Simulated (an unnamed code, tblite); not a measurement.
Cost and result up the ladder for Al6As7H20⁺, a cluster cut from zinc blende AlAs (hydrogen-capped) (33 atoms). Charge 1, multiplicity 1. Geometry: PBE-D4/def2-SVP.

```xyz
33

As   -1.2320    2.8814    1.7460
As   -0.3437   -2.0705   -3.2917
As   -2.3498   -0.5102    0.3123
As    0.2457    1.4478   -1.7124
As    2.4009    1.7086    1.6569
As    1.3364   -1.8079    0.1085
As   -0.2038   -0.4138    3.4992
Al   -0.4798    0.3851   -3.9317
Al   -1.8445    1.8284   -0.4749
Al    0.5262    1.9773    3.2872
Al    1.2791   -3.4222   -1.8804
Al   -0.6684   -1.9384    1.5308
Al    2.1716    0.4368   -0.5272
H    -2.4758    3.1850    2.5723
H    -0.8228    4.3193    1.4553
H    -0.3764   -2.7924   -4.6354
H    -1.7478   -2.4821   -2.8509
H    -3.6660   -0.5333    1.0780
H    -2.8027   -1.2986   -0.9101
H     0.6874    2.8652   -2.0672
H     2.9484    3.1088    1.4065
H     3.5825    1.1634    2.4501
H     2.4072   -2.3636    1.0454
H    -1.3371   -0.4682    4.5162
H     0.8613   -1.1034    4.3412
H    -2.0348    0.7552   -4.0259
H     0.6720    0.6768   -4.9936
H    -3.0730    2.5896   -1.1329
H     0.7759    2.7678    4.6410
H     0.5280   -4.7356   -1.3716
H     2.7150   -3.2984   -2.5628
H    -1.2434   -3.3383    2.0130
H     3.5645    0.4802   -1.2913
```

The unnamed code on 2 threads of AMD EPYC 7R13 on a shared host and a share (18 GiB) of an NVIDIA H100 80GB HBM3; xTB runs through tblite. Times are rough, summed over both states, and most runs start from the orbitals of an earlier one. PBE0-D4/def2-TZVP serves as the yardstick here, not as an exact answer. The other state is a triplet.

The xTB rows come from tblite. Single mean-field runs in def2-TZVP are fitted with def2-universal-jkfit. HOMO above LUMO, or a gap near zero within one spin, warns that the state may not be the lowest or that an electron is smeared out.

xTB has no spin-polarisation term.

| level | functions | vertical triplet (eV) | difference from PBE0-D4/def2-TZVP (eV) | remarks |
| --- | --- | --- | --- | --- |
| GFN2-xTB | 137 | 2.76 | -1.98 | – |
| GFN1-xTB | 157 | 3.57 | -1.16 | – |
| PBE0-D4/def2-TZVP (with forces) | 678 | 4.73 | 0.00 | – |
| PBE-D4/def2-TZVP | 678 | 4.09 | -0.64 | gap within one spin near zero (triplet) |

(1) Estimate how long each takes.

Results:

(1) PBE-D4/def2-TZVP 32 s; PBE0-D4/def2-TZVP (with forces) 38 s. On shared hardware such times vary by a factor of up to 3.

Wall time of the runs with 33 atoms in the input: PBE-D4/def2-TZVP single point in the unnamed code (2 runs), 8.5 to 24 s each on one NVIDIA H100 GPU, with 2 threads; PBE0-D4/def2-TZVP single point in the unnamed code (2 runs), 13 to 26 s each on one NVIDIA H100 GPU, with 2 threads. They ran on 2 threads of AMD EPYC 7R13, plus one NVIDIA H100 GPU. Each time covers all that its run computed. The machines and some GPUs were shared, and the unnamed code was a development build.
